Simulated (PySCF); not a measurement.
C₂H₉BFN, neutral, multiplicity 1. Atoms are numbered in the order given.

```xyz
14

B      0.0988    -0.1444     0.0000
F      1.4789     0.1535     0.0000
C     -0.4004    -0.8215     1.3736
H     -1.4981    -0.9344     1.4380
H      0.0231    -1.8370     1.4578
H     -0.0661    -0.2676     2.2709
C     -0.4004    -0.8215    -1.3736
H      0.0231    -1.8370    -1.4578
H     -1.4981    -0.9344    -1.4380
H     -0.0661    -0.2676    -2.2709
N     -0.5544     1.4269     0.0000
H     -1.5761     1.4226     0.0000
H     -0.2303     1.9324     0.8283
H     -0.2303     1.9324    -0.8283
```

The structure is a stationary point at B3LYP-D3(BJ)/def2-SVP.

These are ωB97X/def2-TZVP (PySCF) values and carry that method's errors.

ESP charges are fitted to the potential on shells at 1.4 to 2.0 van der Waals radii. Atomic charges (e):

| atom | Löwdin | IAO | Mulliken | ESP fit |
|---|---|---|---|---|
| B1 | ? | 0.42 | 0.28 | 1.13 |
| F2 | ? | -0.44 | -0.34 | -0.51 |
| C3 | -0.29 | -0.58 | -0.47 | -0.85 |
| H4 | ? | 0.12 | 0.09 | 0.14 |
| H5 | ? | 0.14 | 0.12 | 0.16 |
| H6 | ? | 0.12 | 0.09 | 0.15 |
| C7 | -0.29 | -0.58 | -0.47 | -0.85 |
| H8 | ? | 0.14 | 0.12 | 0.16 |
| H9 | ? | 0.12 | 0.09 | 0.14 |
| H10 | ? | 0.12 | 0.09 | 0.15 |
| N11 | 0.11 | -0.47 | -0.47 | -0.99 |
| H12 | 0.19 | 0.29 | 0.28 | 0.39 |
| H13 | 0.19 | 0.30 | 0.29 | 0.39 |
| H14 | 0.19 | 0.30 | 0.29 | 0.39 |

Question: Some entries are withheld; supply them. (Estimate from the structure and the level; the computed values follow.)

Answer: 
- B1, Löwdin: -1.07
- F2, Löwdin: 0.18
- H4, Löwdin: 0.13
- H5, Löwdin: 0.14
- H6, Löwdin: 0.13
- H8, Löwdin: 0.14
- H9, Löwdin: 0.13
- H10, Löwdin: 0.13

Computed Mayer and Wiberg (Löwdin basis) orders of the bonds:
```
bond     Mayer  Wiberg
-------  -----  ------
B1–F2     1.08    1.80
B1–C3     0.99    1.24
C3–H4     0.95    0.88
C3–H5     0.97    0.87
C3–H6     0.97    0.88
B1–C7     0.99    1.24
C7–H8     0.97    0.87
C7–H9     0.95    0.88
C7–H10    0.97    0.88
B1–N11    0.56    0.95
N11–H12   0.91    0.92
N11–H13   0.91    0.91
N11–H14   0.91    0.91
```
